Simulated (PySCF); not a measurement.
Input for PySCF:
```python
from pyscf import gto, scf, mp

mol = gto.Mole()
mol.atom = '''
    C    -2.39747019    0.68447960   -0.78394350
    C    -1.22640354    0.42826786    0.18816510
    C    -1.48207930   -0.77524520    1.04735618
    C     0.00357110    0.20411587   -0.72544907
    C     1.28679311    0.24486838    0.12461970
    C     2.46853017    0.11074663   -0.87135678
    O     1.29826544   -0.83352335    0.99866191
    H    -3.29333536    0.82998835   -0.18194839
    H    -2.56093221   -0.15954709   -1.44876426
    H    -2.21676399    1.57514553   -1.37774144
    H    -1.07198714    1.32120796    0.79977468
    H    -2.08767816   -0.54857255    1.92277858
    H    -1.91606448   -1.59498070    0.47696701
    H    -0.51232359   -1.14999851    1.43107904
    H     0.06266683    0.98202076   -1.48353325
    H    -0.07986545   -0.76701298   -1.21272280
    H     1.36857371    1.20091466    0.65582542
    H     2.45330871    0.93370133   -1.57754900
    H     3.39390629    0.13468760   -0.29897286
    H     2.41034308   -0.83365180   -1.40482413
    H     1.74638005   -0.63911477    1.83398661
'''
mol.basis = 'sto-3g'
mol.charge = 1
mol.spin = 1
mol.verbose = 3
mol.build()

mf = scf.UHF(mol)
mf.kernel()

pt = mp.MP2(mf, frozen=7)
pt.kernel()
print('E(MP2) = %.10f' % pt.e_tot)
```

Problem. What SCF-reference <S^2> does MP2/STO-3G (PySCF) give?

Solution. 0.759

Problem. Predict the SCF-reference Mulliken (on the basis functions themselves) charges in atom order from MP2/STO-3G.

Solution. C1 -0.18, C2 -0.03, C3 -0.18, C4 -0.10, C5 0.06, C6 -0.17, O7 0.05, H8 0.08, H9 0.07, H10 0.07, H11 0.06, H12 0.09, H13 0.09, H14 0.02, H15 0.11, H16 0.09, H17 0.13, H18 0.13, H19 0.10, H20 0.11, H21 0.39

Problem. Give the SCF-reference HOMO energy at the level MP2/STO-3G.

Solution. -15.09 eV

Problem. Give the nuclear repulsion energy at the level MP2/STO-3G.

Solution. 338.3241 Eh

These values belong to the state on which the SCF converged, which isn't shown to be the lowest.
